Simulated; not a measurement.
Md III, 99 electrons, occupied as [Rn] 5f(5/2: 6, 7/2: 6) 7p(1/2: 1, 3/2: 0) (not the ground configuration). Method: Dirac Kohn-Sham, PBE, spin-unpolarised, spherical densities, finite nucleus; Fermi nuclear charge, rms radius 5.89 fm (estimated from 0.836 A^(1/3) + 0.57 fm); computed with a radial shooting solver on a logarithmic mesh with Libxc functionals.

Unscreened Slater integrals over Kohn-Sham orbitals (eV). Large and small components are both included. Empty in this configuration: 7p3/2.

integral,value
"F0(7p1/2,7p1/2)",6.7714
"F0(7p1/2,5f7/2)",8.6474
"G4(7p1/2,5f7/2)",0.38225
"F0(7p1/2,5f5/2)",8.6667
"G2(7p1/2,5f5/2)",0.40719
"F0(7p1/2,6p3/2)",8.3231
"G2(7p1/2,6p3/2)",0.65217
"F0(7p1/2,7p3/2)",6.2619
"G2(7p1/2,7p3/2)",3.2054
"F0(5f7/2,5f7/2)",23.502
"F2(5f7/2,5f7/2)",11.603
"F4(5f7/2,5f7/2)",7.5656
"F6(5f7/2,5f7/2)",5.5530
"F0(5f7/2,5f5/2)",23.859
"F2(5f7/2,5f5/2)",11.790
"F4(5f7/2,5f5/2)",7.6938
"G2(5f7/2,5f5/2)",11.769
"G4(5f7/2,5f5/2)",7.6826
"G6(5f7/2,5f5/2)",5.6419
"F0(5f7/2,6p3/2)",17.568
"F2(5f7/2,6p3/2)",7.3562
"G2(5f7/2,6p3/2)",4.4546
"G4(5f7/2,6p3/2)",3.3262
"F0(5f7/2,7p3/2)",7.6069
"F2(5f7/2,7p3/2)",1.2422
"G2(5f7/2,7p3/2)",0.33511
"G4(5f7/2,7p3/2)",0.29880
"F0(5f5/2,5f5/2)",24.231
"F2(5f5/2,5f5/2)",11.997
"F4(5f5/2,5f5/2)",7.8379
"F0(5f5/2,6p3/2)",17.700
"F2(5f5/2,6p3/2)",7.2644
"G2(5f5/2,6p3/2)",4.2215
"G4(5f5/2,6p3/2)",3.1796
"F0(5f5/2,7p3/2)",7.6221
"F2(5f5/2,7p3/2)",1.2032
"G2(5f5/2,7p3/2)",0.32239
"G4(5f5/2,7p3/2)",0.28722
"F0(6p3/2,6p3/2)",15.237
"F2(6p3/2,6p3/2)",8.3311
"F0(6p3/2,7p3/2)",7.3488
"F2(6p3/2,7p3/2)",1.8712
"G0(6p3/2,7p3/2)",0.34566
"G2(6p3/2,7p3/2)",0.48210
"F0(7p3/2,7p3/2)",5.8881
"F2(7p3/2,7p3/2)",3.2700

Time and hardware: the calculation behind this needed 0.24 s on one thread (processor not recorded).
